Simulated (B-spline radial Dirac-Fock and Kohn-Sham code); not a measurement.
# Auger decay of the N2 hole in Md⁵⁺

System: the Md⁵⁺ ion in the configuration [Rn] 5f10.

These are calculated numbers from a radial finite-basis atomic code; the model is independent-particle radiative and Coulomb Auger rates from relativistic LDA hole-state orbitals, with Dirac-Fock energies. Kinetic energies are configuration averages from the vacuum level; the two-hole energies are estimated from single-hole states.

```
transition  kinetic energy (eV)  width (meV)  share (%)
   N2-N3O3                 5.29          328        3.2
   N2-N5N6                44.14         1080       10.7
   N2-N5N7                66.02          295        2.9
   N2-N4O1                131.6          741        7.3
   N2-N3O4                134.6          214        2.1
   N2-N3O5                150.9          297        2.9
   N2-N4O2                218.9          621        6.1
   N2-N5O2                288.6          506        5.0
   N2-N4O3                323.5          637        6.3
   N2-N4O4                454.2          330        3.3
   N2-N4O5                469.6          443        4.4
   N2-N6N7                482.5          202        2.0
   N2-N4O7                617.8          209        2.1
   N2-N6O2                710.4          434        4.3
   N2-N7O2                729.1          654        6.5
   N2-N7O4                964.2          318        3.1
```

Coster-Kronig rates are the weakest part of this model and often come out 1.5 to 2.5 times too large. The listed channels hold 72 % of the non-radiative rate. Summed by principal shells, of 10.1 eV in all: NNO 69.4 %, NNN 16.1 %, NNP 7.8 %, NOO 5.6 %, NOP 1.0 %.
